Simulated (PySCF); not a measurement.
Isomers of C3H7NO2Si2.

All values: PBE0/pcSseg-1 (PySCF) at GFN2-xTB geometries, gas phase, one conformer each.

(1) Rank by the lowest IAO charge on any atom, highest value first.
A. `[CH3:1][Si@:2]([SiH3:3])([C:4]#[N:5])[O:6][CH:7]=[O:8]` with C1–Si2–O6–C7 -132°, Si2–O6–C7–O8 1°
B. `[CH3:1][C:2]1=[N:3][Si@@H:4]([O:5][SiH3:6])[C:7]1=[O:8]` with N3–Si4–O5–Si6 28°, C2–N3–Si4–O5 -125°, N3–Si4–C7–O8 -146°, C1–C2–C7–Si4 173°
C. `[N:1]#[C:2][C@@:3]([SiH3:4])([CH:5]=[O:6])[O:7][SiH3:8]` with C2–C3–C5–O6 140°, C2–C3–O7–Si8 -128°
D. `[CH3:1][C:2]1=[N:3][SiH2:4][O:5][SiH2:6][C:7]1=[O:8]` with C2–N3–Si4–O5 -17°, N3–Si4–O5–Si6 10°, Si4–O5–Si6–C7 12°, O5–Si6–C7–O8 141°

(2) Rank by HOMO–LUMO gap, lowest first.
A. `[CH3:1][Si@:2]([SiH3:3])([C:4]#[N:5])[O:6][CH:7]=[O:8]` with C1–Si2–O6–C7 -132°, Si2–O6–C7–O8 1°
B. `[N:1]#[C:2][C@@:3]([SiH3:4])([CH:5]=[O:6])[O:7][SiH3:8]` with C2–C3–C5–O6 140°, C2–C3–O7–Si8 -128°
C. `[O:1]=[CH:2][C:3]1=[N:4][Si@@H:5]([O:6][SiH3:7])[CH2:8]1` with O1–C2–C3–N4 175°, N4–Si5–O6–Si7 -33°
D. `[CH3:1][C:2]1=[N:3][SiH2:4][O:5][SiH2:6][C:7]1=[O:8]` with C2–N3–Si4–O5 -17°, N3–Si4–O5–Si6 10°, Si4–O5–Si6–C7 12°, O5–Si6–C7–O8 141°

(3) Rank by the highest IAO charge on any atom, highest value first.
A. `[CH3:1][C:2]1=[N:3][Si@@H:4]([O:5][SiH3:6])[C:7]1=[O:8]` with N3–Si4–O5–Si6 28°, C2–N3–Si4–O5 -125°, N3–Si4–C7–O8 -146°, C1–C2–C7–Si4 173°
B. `[O:1]=[CH:2][C:3]1=[N:4][Si@@H:5]([O:6][SiH3:7])[CH2:8]1` with O1–C2–C3–N4 175°, N4–Si5–O6–Si7 -33°
C. `[CH3:1][C:2]1=[N:3][SiH2:4][O:5][SiH2:6][C:7]1=[O:8]` with C2–N3–Si4–O5 -17°, N3–Si4–O5–Si6 10°, Si4–O5–Si6–C7 12°, O5–Si6–C7–O8 141°
D. `[N:1]#[C:2][C@@:3]([SiH3:4])([CH:5]=[O:6])[O:7][SiH3:8]` with C2–C3–C5–O6 140°, C2–C3–O7–Si8 -128°
E. `[CH3:1][Si@:2]([SiH3:3])([C:4]#[N:5])[O:6][CH:7]=[O:8]` with C1–Si2–O6–C7 -132°, Si2–O6–C7–O8 1°

Answers

(1) C (-0.615 e), A (-0.708 e), B (-0.867 e), D (-0.898 e).

(2) D (4.16 eV), C (4.79 eV), B (6.23 eV), A (7.44 eV).

(3) B (+1.252 e), A (+1.160 e), C (+1.103 e), E (+0.940 e), D (+0.854 e).

All values together:

```tsv
SMILES	μ (D)	HOMO (eV)	LUMO (eV)	lowest IAO charge (e)	highest IAO charge (e)	lowest Hirshfeld charge (e)	highest Hirshfeld charge (e)
O=CC1=N[Si@@H](O[SiH3])C1	3.00	-7.25	-2.45	-0.869 (O)	+1.252 (Si)	-0.295 (O)	+0.478 (Si)
N#C[C@@]([SiH3])(C=O)O[SiH3]	3.25	-8.22	-1.98	-0.615 (O)	+0.854 (Si)	-0.200 (N)	+0.347 (Si)
CC1=N[SiH2]O[SiH2]C1=O	1.14	-6.60	-2.44	-0.898 (O)	+1.103 (Si)	-0.319 (O)	+0.435 (Si)
CC1=N[Si@@H](O[SiH3])C1=O	1.08	-6.83	-1.96	-0.867 (O)	+1.160 (Si)	-0.294 (O)	+0.449 (Si)
C[Si@]([SiH3])(C#N)OC=O	3.55	-8.59	-1.15	-0.708 (C)	+0.940 (Si)	-0.217 (O)	+0.410 (Si)
```

Conformers: `[O:1]=[CH:2][C:3]1=[N:4][Si@@H:5]([O:6][SiH3:7])[CH2:8]1` with O1–C2–C3–N4 175°, N4–Si5–O6–Si7 -33°; `[N:1]#[C:2][C@@:3]([SiH3:4])([CH:5]=[O:6])[O:7][SiH3:8]` with C2–C3–C5–O6 140°, C2–C3–O7–Si8 -128°; `[CH3:1][C:2]1=[N:3][SiH2:4][O:5][SiH2:6][C:7]1=[O:8]` with C2–N3–Si4–O5 -17°, N3–Si4–O5–Si6 10°, Si4–O5–Si6–C7 12°, O5–Si6–C7–O8 141°; `[CH3:1][C:2]1=[N:3][Si@@H:4]([O:5][SiH3:6])[C:7]1=[O:8]` with N3–Si4–O5–Si6 28°, C2–N3–Si4–O5 -125°, N3–Si4–C7–O8 -146°, C1–C2–C7–Si4 173°; `[CH3:1][Si@:2]([SiH3:3])([C:4]#[N:5])[O:6][CH:7]=[O:8]` with C1–Si2–O6–C7 -132°, Si2–O6–C7–O8 1°.

Time and hardware: 5 timed runs behind this (PBE0/pcSseg-1 NMR shielding; inputs of 15 atoms) needed 53 to 76 s of wall time each (median 60 s), on one thread of Arm Neoverse N1. The hosts were shared with other jobs.
